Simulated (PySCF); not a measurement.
PySCF input (PW6B95/def2-TZVPD):

```python
from pyscf import gto, scf, dft

mol = gto.M(
    atom='''
    Cs   -0.00000000   -0.00000000   -0.33804873
    F     0.00000000    0.00000000    2.06585338
    ''',
    basis='def2-tzvpd',
    ecp='def2-tzvp',
    charge=0,
    spin=0,
    verbose=4,
)

mf = dft.RKS(mol, xc='pw6b95').density_fit(auxbasis='def2-universal-jkfit')
mf.grids.level = 3
mf.conv_tol = 1e-9
mf.max_cycle = 100
mf.max_memory = 1500
mf.kernel()
if not mf.converged:
    mf = mf.newton()
    mf.kernel(mf.make_rdm1())
mf.analyze()
```

From its output:

```
macro= 88  E= -120.189746607841  delta_E= -1.79074e-08  |g|= 0.000292504  2 KF 9 JK
macro= 89  E= -120.189744567844  delta_E= 2.04e-06  |g|= 0.000191795  2 KF 13 JK
macro= 90  E= -120.189746572091  delta_E= -2.00425e-06  |g|= 0.00112658  2 KF 5 JK
macro= 91  E= -120.189746591259  delta_E= -1.91686e-08  |g|= 0.000484119  2 KF 11 JK
macro= 92  E= -120.189746581409  delta_E= 9.85023e-09  |g|= 0.000382249  2 KF 14 JK
macro= 93  E= -120.189746638698  delta_E= -5.72892e-08  |g|= 0.000213596  2 KF 7 JK
macro= 94  E= -120.189746558222  delta_E= 8.04756e-08  |g|= 0.000434681  2 KF 10 JK
macro= 95  E= -120.189745510175  delta_E= 1.04805e-06  |g|= 0.000276011  2 KF 11 JK
macro= 96  E= -120.189746602709  delta_E= -1.09253e-06  |g|= 0.000819623  2 KF 6 JK
macro= 97  E= -120.18974662442  delta_E= -2.17107e-08  |g|= 0.000349008  2 KF 11 JK
macro= 98  E= -120.189746539306  delta_E= 8.51145e-08  |g|= 0.000156217  2 KF 12 JK
macro= 99  E= -120.189746097014  delta_E= 4.42292e-07  |g|= 0.000387903  2 KF 12 JK
Canonicalize SCF orbitals
macro X = 100  E=-120.189746097014  |g|= 0.000387903  total 203 KF 1077 JK
SCF not converged.
SCF energy = -120.189746097014
**** SCF Summaries ****
Total Energy =                        -120.189746097013540
Nuclear Repulsion Energy =              17.830740239468405
One-electron Energy =                 -210.613583216815556
Two-electron Energy =                   72.593096880333604
Two-electron Coulomb Energy =           86.450723082453990
```

The run did not converge; its last values are not results.
